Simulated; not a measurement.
A set of 12 reactions (group exchange), with CCSD(T)/CBS values in kJ/mol:

| reaction | ΔE |
| --- | --- |
| `[OH][GeH3]` + `C#CCS(=O)(=O)c1ccccc1` → `C#[C][GeH2][OH]` + `CS(=O)(=O)c1ccccc1` | -51.3 |
| `FBC1(F)C=N1` + `F[CH2][SnH2][SiH3]` → `F[BH][SnH2][SiH3]` + `FCC1(F)C=N1` | 13.9 |
| `C[SiH2][SiH](Cl)Cl` + `[CH3][AlH2]` → `C[SiH2][CH2][AlH2]` + `Cl[SiH2]Cl` | -9.6 |
| `N[Si](O)(O)O` + CH₃OH → `OC[Si](O)(O)O` + NH₃ | 82.1 |
| `[CH3][Ga]([F])[I]` + `ClCI` → `[F][GaH][I]` + `CC(Cl)I` | 33.5 |
| `O[SiH]([SiH3])P` + `CBN` → `CB(N)P` + `O[SiH2][SiH3]` | 17.6 |
| `C[SiH]1CO1` + GeH₄ → `[GeH3][SiH]1CO1` + CH₄ | -15.6 |
| `N=[C](N)[GeH3]` + `BO[SiH2]SC` → `BO[SiH2][GeH3]` + `CSC(=N)N` | 49.6 |
| `COBS` + `CCBr` → `CC(Br)BS` + CH₃OH | 118.6 |
| `CN[Si](F)(Cl)OC` + `CC(N)=S` → `CO[Si](N)(F)Cl` + `CNC(C)=S` | -15.3 |
| `[AlH2][CH]1C=COC1` + `C/C=C(\C)Br` → `C/C=[C](\[AlH2])Br` + `CC1C=COC1` | -14.6 |
| `O=[CH][Al]([OH])[SiH3]` + `OCC(F)(F)F` → `[OH][Al]([OH])[SiH3]` + `O=CCC(F)(F)F` | -233.9 |

Computed with an electronic-structure code on PBE0-D4/def2-TZVP structures; ΔE is electronic, products minus reactants. CBS: MP2 limit from def2 TZ/QZ plus the TZ coupled-cluster correction, frozen cores. This one scheme is used for every species. Double bonds are as drawn, so ΔE can hold a change between cis and trans. Functionals use def2-TZVPP. B3LYP here is the variant with VWN-RPA as its local correlation; programs differ in this. Elements past krypton have def2 core potentials. For Br, Ga, Ge, I, Sn outer-core shells are correlated without core-valence functions, which leaves a few kJ/mol of doubt a bond. Scalar relativity is left out up to krypton. Each species was taken in one conformer, which may not be the lowest.

Give the mean, mean absolute and largest difference (level minus CCSD(T)/CBS, kJ/mol) for: r2SCAN-D4, PBE0-D4, ωB97X-V, ωB97M-V, PBE, r2SCAN, B3LYP, HF/def2-TZVPP, SCS-MP2/def2-TZVPP, CCSD/def2-TZVPP, CCSD(T)/def2-TZVPP, MP2/def2-QZVPP, MP2/CBS(def2), CCSD/CBS(def2). (Best estimate.)

The program gave:
| level | mean | mean absolute | largest |
| --- | --- | --- | --- |
| r2SCAN-D4 | 1.3 | 4.2 | 13.4 |
| PBE0-D4 | 1.4 | 5.7 | 11.2 |
| ωB97X-V | 1.3 | 3.6 | 7.3 |
| ωB97M-V | 1.6 | 3.0 | 6.2 |
| PBE | 2.2 | 7.4 | 14.9 |
| r2SCAN | 1.2 | 4.0 | 13.3 |
| B3LYP | 2.7 | 3.9 | 16.2 |
| HF/def2-TZVPP | 1.4 | 9.9 | 27.2 |
| SCS-MP2/def2-TZVPP | 0.2 | 3.0 | -6.5 |
| CCSD/def2-TZVPP | -0.1 | 2.6 | 5.4 |
| CCSD(T)/def2-TZVPP | -0.1 | 1.3 | -2.3 |
| MP2/def2-QZVPP | -0.2 | 3.5 | -11.9 |
| MP2/CBS(def2) | -0.2 | 3.5 | -12.3 |
| CCSD/CBS(def2) | 0.1 | 1.9 | -4.4 |

The largest T1 diagnostic in the set is 0.016, for `CC(N)=S` (customary mark 0.02).

CCSD(T)/CBS is a level of theory with its own doubt, and the functionals carry their triple-zeta basis error, so these figures describe this set and don't rank the functionals.

Wall-clock times of runs on species here (4 to 20 atoms): PBE0-D4/def2-TZVPP single point (47 runs), 0.25 to 6 s each on 2 to 4 threads, plus one NVIDIA H100 GPU for 3 of the runs; B97M-V/def2-TZVPP single point (30 runs), 1 to 13 s each on 2 to 4 threads, plus one NVIDIA H100 GPU for 2 of the runs; wB97M-V/def2-TZVPP single point (47 runs), 0.9 to 21 s each on 2 to 4 threads, plus one NVIDIA H100 GPU for 3 of the runs; MP2/def2-QZVPP single point (41 runs), 4.9 to 47 s each on 2 to 4 threads, plus one NVIDIA H100 GPU for 3 of the runs; CCSD(T)/def2-QZVPP single point (6 runs), 4.8 s to 6.2 min each on 2 to 4 threads; PBE0-D4/def2-TZVP vibrational analysis (28 runs), 1.7 s to 2.9 min each on 2 to 4 threads. They ran on various AMD EPYC, Arm Neoverse and Intel Xeon processors (where recorded). Some hosts and some GPUs were shared with other jobs. The program was a development build.
